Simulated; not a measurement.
Consider the ligand exchange at the Si–C bond: `C=C[Si](F)(F)Cl` + silanol → `F[Si](F)(Cl)O[SiH3]` + ethylene.

Gas-phase electronic energies from the program, PBE0-D4/def2-TZVP geometries. CCSD(T)/CBS is the MP2 limit (def2-TZVPP, def2-QZVPP) plus CCSD(T) − MP2 in def2-TZVPP, frozen cores. This one scheme is used for every species. DFT in def2-TZVPP. HSE06 is defined as in plane-wave codes. Each species was taken in one conformer, which may not be the lowest.

CCSD(T)/CBS gives -120.5 kJ/mol.

(1) Another level gave -110.4 kJ/mol. Which?
A. CCSD/def2-TZVPP
B. LDA (SPW92)/def2-TZVPP
C. HSE06/def2-TZVPP
D. r2SCANh/def2-TZVPP

Largest T1 diagnostic among the species: 0.011.

## Answers

(1) C. HSE06 -110.4, CCSD/def2-TZVPP -124.4, r2SCANh -118.6, LDA (SPW92) -104.2 kJ/mol.

Leaving LDA and LC-ωPBE aside and taking each functional with its dispersion term where it has one, the values, not all of them listed here, spread over 30.2 kJ/mol, from BHLYP-D4 to revPBE-D4. In def2-TZVPP, CCSD(T) changes the Hartree–Fock value by +22.2 kJ/mol (the triples alone add +4.0 kJ/mol) and MP2 changes it by +23.4 kJ/mol.

CCSD(T)/CBS has its own doubt, a few kJ/mol and more with outer-core shells, so smaller differences from it don't rank the levels.

Wall times of runs on species here (6 to 9 atoms): LC-wPBE/def2-TZVPP single point, 0.65 s on 2 threads; PBE0-D4/def2-TZVP vibrational analysis (4 runs), 12 s to 2.7 min each on 2 to 4 threads. They ran on AMD EPYC 7R13 or Intel Xeon Platinum 8259CL (where recorded). Some hosts were shared, so the times are rough. The program was a development build.
